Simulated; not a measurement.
Values are calculated unless marked as measured or tabulated.
Q: These are the eigenvalues of the occupied orbitals of an atom or ion with whole-number occupations (hartree). Level of theory: scalar-relativistic Kohn-Sham, PBEsol, spin-polarised, spherical densities, point nucleus (a radial shooting solver on a logarithmic mesh with Libxc functionals).

1s down: -5253.277
1s up: -5253.277
2s up: -1015.031
2s down: -1015.031
2p up: -813.6540
2p down: -813.6535
3s up: -262.8454
3s down: -262.8352
3p up: -208.0820
3p down: -208.0711
3d up: -167.0561
3d down: -167.0473
4s up: -70.04705
4s down: -70.04013
4p up: -52.25077
4p down: -52.24480
4d up: -36.62545
4d down: -36.61877
4f up: -20.81926
4f down: -20.80913
5s up: -16.08364
5s down: -16.05305
5p up: -10.38157
5p down: -10.34314
5d up: -5.03437
5d down: -4.99048
6s up: -2.22865
6s down: -2.19096
6p up: -0.92966
6p down: -0.90389
5f up: -0.20291
5f down: -0.16201
7s up: -0.15124
7s down: -0.14832

Which element is it, and in what charge state? The configuration may be excited.

A: Z = 100, fermium, charge 0: Fm in [Xe] 4f14 5d10 5f12 6s(up 1, down 1) 6p6 7s2. The list shows which subshells hold electrons but not how many an open one holds; the 1s level, -5253.3 hartree, gives Z - s = 102.5 by -(Z - s)^2/2, which with screening and relativity narrows Z to a few neighbours, and the depths of the outer levels then fix element, charge and occupations together.

Cost: the run behind this took 0.46 s on one thread (processor not recorded).
